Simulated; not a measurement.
Species: Xe IV. Configuration: [Kr] 4d10 5s2 5p3. Method: scalar-relativistic Kohn-Sham, r2SCAN, spin-polarised, spherical densities, finite nucleus; open shells are filled with parallel spins first (spin-orbit coupling, left out, can overturn this in heavy ions); meta-GGA in the generalised Kohn-Sham scheme; Fermi nuclear charge, rms radius 4.7859 fm; computed with a radial shooting solver on a logarithmic mesh with Libxc functionals.

Local quantities along the radius. ELF = 1/(1 + alpha^2) is the electron localisation function; alpha = (tau - tau_W)/tau_unif compares the Pauli kinetic energy density with that of the uniform gas (summed over spins); s = |grad rho|/(2 (3 pi^2)^(1/3) rho^(4/3)) is the reduced gradient; -r V(r) is the screened charge that the Kohn-Sham potential of spin up presents (atomic units); r v_xc is r times the local exchange-correlation potential of spin up (hartree bohr, multiplicative part alone). tau is taken from the large components.

r (bohr),ELF,alpha,s,-r V(r),r v_xc
0.002155,0.999,0.02544,0.5851,53.45,-0.1629
0.002851,0.999,0.02778,0.5483,53.26,-0.1964
0.003772,0.999,0.03167,0.5270,53.00,-0.2381
0.004991,0.999,0.03810,0.5197,52.66,-0.2887
0.006604,0.998,0.04902,0.5264,52.22,-0.3483
0.008737,0.995,0.06861,0.5479,51.65,-0.4162
0.01156,0.989,0.1067,0.5861,50.91,-0.4909
0.0153,0.966,0.1880,0.6413,49.99,-0.5720
0.02024,0.876,0.3765,0.7036,48.83,-0.6502
0.02678,0.611,0.7973,0.7237,47.28,-0.6157
0.03543,0.347,1.373,0.5937,45.42,-0.5973
0.04688,0.369,1.307,0.3560,43.28,-0.7025
0.06203,0.619,0.7845,0.2843,40.85,-0.9388
0.08207,0.752,0.5740,0.3812,37.89,-1.061
0.1086,0.614,0.7926,0.5062,34.49,-1.070
0.1437,0.334,1.413,0.4242,30.70,-1.007
0.1901,0.480,1.040,0.2158,26.89,-1.240
0.2515,0.747,0.5821,0.3314,22.99,-1.468
0.3328,0.655,0.7260,0.6107,19.09,-1.362
0.4404,0.198,2.011,0.5760,15.31,-1.032
0.5827,0.529,0.9433,0.1788,12.29,-1.385
0.7709,0.768,0.5490,0.4141,9.395,-1.487
1.02,0.546,0.9115,0.7231,7.017,-1.221
1.35,0.291,1.562,0.7655,5.593,-1.135
1.786,0.627,0.7710,0.7157,4.797,-1.192
2.363,0.809,0.4866,1.253,4.291,-1.129
3.126,0.559,0.8885,2.819,3.674,-0.6506
4.137,0.069,3.682,8.155,2.995,0.006289
5.473,0.001,33.05,33.27,3.077,-0.07727

On this mesh the ELF has minima near r = 0.041, 0.14, 0.44, 1.3 bohr, which separate the shells, and maxima near 0.0011 (1.00), 0.082 (0.75), 0.29 (0.76), 0.77 (0.77), 2.4 (0.81).

Time and hardware: the run behind this took 0.26 s of wall time on one thread of Arm Neoverse N1. The host was shared with other jobs.
